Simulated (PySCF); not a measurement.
Dipole moment (D) of eight silicon and germanium compounds: PBE beside CAM-B3LYP, computed with PySCF for isolated molecules in the bases named; differences from unrounded values. The eight are the first of their class met in an unordered collection, after screening for sound electronic states; none was chosen by its value, except that the dipole had to exceed 0.05 D. Each molecule has one DFT geometry for both levels.

```csv
molecule,basis,CAM-B3LYP
"Si(F)(OH)(OMe)(NH2) (CH6FNO2Si), SMILES CO[Si](N)(O)F",def2-TZVP,1.73
"Si(H)(PH2)3 (H7P3Si), SMILES P[SiH](P)P",def2-TZVP,0.67
"C4H7NSi, SMILES C1=C[SiH2]C=NC1",def2-TZVP,1.47
"C3H8OSi, SMILES OC1C[SiH2]C1",def2-TZVP,1.40
"C₂H₉PSi, SMILES [SiH](C)(C)P",def2-TZVP,1.49
"CH9ClN2Si2, SMILES C[Si@@](N)(Cl)[SiH2]N",def2-TZVP,2.99
"C3H8OSi, SMILES O[C@H]1C[C@H]1[SiH3]",def2-TZVP,2.30
"C4H9FSi, SMILES C/C=C(\F)[SiH2]C",def2-TZVP,1.25
```

Q: Estimate the PBE values and say how PBE differs from CAM-B3LYP over the set. (An estimate is asked for; the answer gives what the named calculation found.)

A: 
```tsv
molecule	PBE	difference
Si(F)(OH)(OMe)(NH2) (CH6FNO2Si), SMILES CO[Si](N)(O)F	1.63	-0.10
Si(H)(PH2)3 (H7P3Si), SMILES P[SiH](P)P	0.60	-0.07
C4H7NSi, SMILES C1=C[SiH2]C=NC1	1.39	-0.07
C3H8OSi, SMILES OC1C[SiH2]C1	1.30	-0.10
C₂H₉PSi, SMILES [SiH](C)(C)P	1.51	0.03
CH9ClN2Si2, SMILES C[Si@@](N)(Cl)[SiH2]N	3.04	0.05
C3H8OSi, SMILES O[C@H]1C[C@H]1[SiH3]	2.26	-0.05
C4H9FSi, SMILES C/C=C(\F)[SiH2]C	1.08	-0.17
```
PBE lies below CAM-B3LYP in 6 and above it in 2 of the eight; the mean signed difference is -0.06 and the largest -0.17 D.
